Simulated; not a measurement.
## A barrier at the coupled-cluster level

Start structure (C$_{2}$H$_{7}$BO, singlet), relaxed at PBE0-D4/def2-TZVP:

B1  (0.199, -0.474, -0.552)
C2  (1.037, 0.852, -0.838)
H3  (-0.331, -0.969, -1.523)
H4  (0.714, -1.290, 0.192)
O5  (-1.115, 0.010, 0.298)
C6  (-1.360, -0.421, 1.405)
H7  (0.479, 1.601, -1.407)
H8  (1.418, 1.332, 0.071)
H9  (1.911, 0.584, -1.441)
H10  (-2.258, -0.070, 1.923)
H11  (-0.693, -1.155, 1.873)
(Å)

The step: CH₅B ([BH2][CH3]) + CH₂O ([CH2][O]) → C₂H₇BO ([BH2][O][CH2][CH3]); bonds formed: C2–C6; dative contacts that become bonds: B1–O5; bonds broken: B1–C2. Basis: def2-TZVPP and def2-QZVPP; cores frozen in the correlated methods. Extrapolation: Hartree–Fock as exp(−7.88 √X), correlation as X^−2.97. Energies below are by CCSD(T) at an estimated basis limit (MP2 extrapolated from triple and quadruple zeta, plus CCSD(T) − MP2 in triple zeta).

Q: What are the electronic barrier and the energy of the step, from the start structure to the end structure? (To be estimated.)

A: The calculation gives: Barrier 0.998 eV; step energy -1.794 eV (downhill); reverse barrier, their difference, 2.792 eV. Barrier and step energy count from the start structure, the reverse barrier from the end structure.

The saddle point: One imaginary mode of 222i cm⁻¹.
```
 pair  start (Å)  saddle (Å)  end (Å)
B1–O5       1.64        1.70     1.34
C2–C6       3.52        2.30     1.51
B1–C2       1.59        1.68     3.42
```

Zero-point energy (harmonic, PBE0-D4): ZPE is 2.417 eV at the start and 2.411 eV at the saddle, so the barrier goes from 0.998 to 0.993 eV.

First-order rate constant out of the start structure at 498 K by transition-state theory, with harmonic vibrational free energies alone and no tunnelling: ΔA‡ = 1.061 eV, so k = (kB T/h) exp(−ΔA‡/kB T) ≈ 10^2 s⁻¹ (an order of magnitude at best: rotation, the number of equivalent paths and anharmonicity are left out).

T1 diagnostic: at most 0.016.

Labels in which every atom is bracketed show which atoms are joined, not bond orders.

For scale, one of the runs: CCSD(T)/def2-TZVPP, 222 basis functions, launched by `dft run in.yaml --threads 4 --pin off --events-out ev --progress --plain --max-ram 9574MiB`. Time: 70 s of wall clock on 4 CPU threads of an Arm Neoverse V1; the host was shared. Peak host memory: 3.7 GiB.
